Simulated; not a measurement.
The numbers below are computed, except where a source is named.
Correlation energies from several functionals, in hartree. Species: Mc [Rn] 5f14 6d10 7s2 7p3; Tl3+ [Xe] 4f14 5d10; Zn+ [Ar] 3d10 4s1. Level of theory: non-relativistic Kohn-Sham, exchange-only B88, spin-polarised, spherical densities, point nucleus (a radial shooting solver on a logarithmic mesh with Libxc functionals). Every spin shell is full or empty, so the densities are truly spherical. Functionals are evaluated on that one density, not self-consistently.

functional,Mc,Tl3+,Zn+
PW92,-12.515,-8.3059,-2.6056
VWN5,-12.562,-8.3399,-2.6182
Wigner,-6.1762,-4.2506,-1.5230
Chachiyo,-12.392,-8.2171,-2.5656
PBE,-7.6150,-4.8921,-1.3739
PBEsol,-8.4574,-5.4684,-1.5745
LYP,-6.3885,-4.3061,-1.3961
P86,-8.5129,-5.4867,-1.5588
PW91,-8.1333,-5.2487,-1.4928
AM05,-11.882,-7.8338,-2.4006
TPSS,-7.6069,-4.8898,-1.3760
revTPSS,-7.6597,-4.9274,-1.3974
SCAN,-7.6669,-4.9028,-1.3904
B95,-9.5371,-6.0827,-1.6453

Timing: 3 timed runs behind this took 0.16 to 0.34 s of wall time each, on one thread (processor not recorded).
